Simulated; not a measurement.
Q: Coulomb parameter of the 5f shell of the berkelium ion Bk2+ in the model configuration [Rn] 5f8 7p1, as a second difference U = [E(n + 0.5) + E(n - 0.5) - 2 E(n)] / (0.5)^2 with all orbitals relaxed. "Bare": the charge of the atom changes with n. "Screened": the 7p shell takes up the change at fixed total charge, which measures U(5f,5f) + U(7p,7p) - 2 U(5f,7p). All-electron calculation, Dirac Kohn-Sham, LDA (Slater exchange, Perdew-Wang correlation), spin-unpolarised, spherical densities, finite nucleus; open shells are shared between the two j in proportion to 2j + 1; Fermi nuclear charge, rms radius 5.82 fm (estimated from 0.836 A^(1/3) + 0.57 fm). Program: a radial shooting solver on a logarithmic mesh with Libxc functionals. Estimate both.

A: U(bare) = 13.945 eV, U(screened by 7p) = 5.413 eV.

Run times: 5 timed runs behind this took 0.2 to 0.22 s of wall time each (median 0.21 s), on one thread (processor not recorded).
